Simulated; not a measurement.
All-electron atom: C II in [He] 2s2 2p1 (the NIST ground configuration). All-electron calculation, non-relativistic Kohn-Sham, HCTH/407, spin-polarised, spherical densities, point nucleus; open shells are filled with parallel spins first. Program: a radial shooting solver on a logarithmic mesh with Libxc functionals.

Normalised radial functions P(r) = r R(r), r in bohr:

r,1s up,2s up
0.01408,0.3572,0.0869
0.01923,0.4732,0.1150
0.02628,0.6198,0.1505
0.0359,0.7996,0.1937
0.04904,1.0104,0.2438
0.067,1.2412,0.2970
0.09153,1.4680,0.3456
0.125,1.6495,0.3754
0.1708,1.7305,0.3652
0.2352,1.6517,0.2860
0.3214,1.3918,0.1194
0.4391,0.9929,-0.1371
0.5998,0.5694,-0.4470
0.8195,0.2459,-0.7295
1.119,0.0723,-0.8672
1.529,0.0126,-0.7831
2.089,0.0011,-0.5241
2.854,0.0000,-0.2482
3.9,0.0000,-0.0772
5.327,0.0000,-0.0138

1s up: eigenvalue -288.63 eV, 0 radial nodes, <r> = 0.270 bohr, 90 % of the charge inside 0.485 bohr. 2s up: eigenvalue -26.933 eV, 1 radial node at r = 0.376 bohr, <r> = 1.44 bohr, 90 % of the charge inside 2.25 bohr.

Time and hardware: the run behind this took 0.07 s on one thread (processor not recorded).
